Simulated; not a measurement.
Values are calculated unless marked as measured or tabulated.
N V, configuration [He] 2s1 (the NIST ground configuration). Level of theory: scalar-relativistic Kohn-Sham, LDA (Slater exchange, Perdew-Wang correlation), spin-polarised, spherical densities, finite nucleus; open shells are filled with parallel spins first; Fermi nuclear charge, rms radius 2.5582 fm (a radial shooting solver on a logarithmic mesh with Libxc functionals).

Normalised radial functions P(r) = r R(r), r in bohr:

r          1s up    2s up
0.00719   0.2404   0.0712
0.007914  0.2632   0.0779
0.008781  0.2903   0.0859
0.009666  0.3175   0.0940
0.01064   0.3471   0.1027
0.01181   0.3820   0.1130
0.013     0.4169   0.1233
0.01431   0.4547   0.1345
0.01587   0.4990   0.1476
0.01747   0.5431   0.1606
0.01923   0.5905   0.1745
0.02134   0.6455   0.1907
0.02349   0.6999   0.2067
0.02607   0.7627   0.2250
0.02869   0.8243   0.2430
0.03158   0.8892   0.2619
0.03505   0.9630   0.2833
0.03858   1.0343   0.3038
0.04246   1.1081   0.3249
0.04712   1.1904   0.3482
0.05186   1.2678   0.3699
0.05709   1.3460   0.3914
0.06335   1.4302   0.4140
0.06973   1.5065   0.4338
0.07676   1.5800   0.4520
0.08517   1.6548   0.4691
0.09375   1.7176   0.4818
0.1032    1.7726   0.4907
0.1145    1.8212   0.4948
0.126     1.8539   0.4926
0.1387    1.8729   0.4836
0.154     1.8761   0.4647
0.1695    1.8613   0.4379
0.188     1.8246   0.3974
0.207     1.7710   0.3485
0.2278    1.6984   0.2879
0.2528    1.5991   0.2086
0.2783    1.4898   0.1229
0.3063    1.3661   0.0256
0.3399    1.2193  -0.0914
0.3741    1.0761  -0.2084
0.4118    0.9299  -0.3312
0.457     0.7735  -0.4673
0.503     0.6356  -0.5914
0.5537    0.5080  -0.7094
0.6144    0.3850  -0.8245
0.6763    0.2878  -0.9135
0.7444    0.2073  -0.9807
0.826     0.1387  -1.0241
0.9093    0.0914  -1.0336
1.001     0.0572  -1.0126
1.111     0.0324  -0.9563
1.222     0.0180  -0.8770
1.356     0.0088  -0.7678
1.493     0.0042  -0.6533
1.644     0.0019  -0.5342
1.824     0.0007  -0.4090
2.007     0.0002  -0.3043
2.21      0.0001  -0.2152
2.452     0.0000  -0.1388
2.699     0.0000  -0.0870
2.971     0.0000  -0.0510
3.297     0.0000  -0.0264
3.629     0.0000  -0.0132

1s up: eigenvalue -476.87 eV, 0 radial nodes, <r> = 0.230 bohr, 90 % of the charge inside 0.411 bohr. 2s up: eigenvalue -89.028 eV, 1 radial node at r = 0.314 bohr, <r> = 1.05 bohr, 90 % of the charge inside 1.61 bohr.

The run behind this took 1.2 s (wall time) on one thread (processor not recorded).
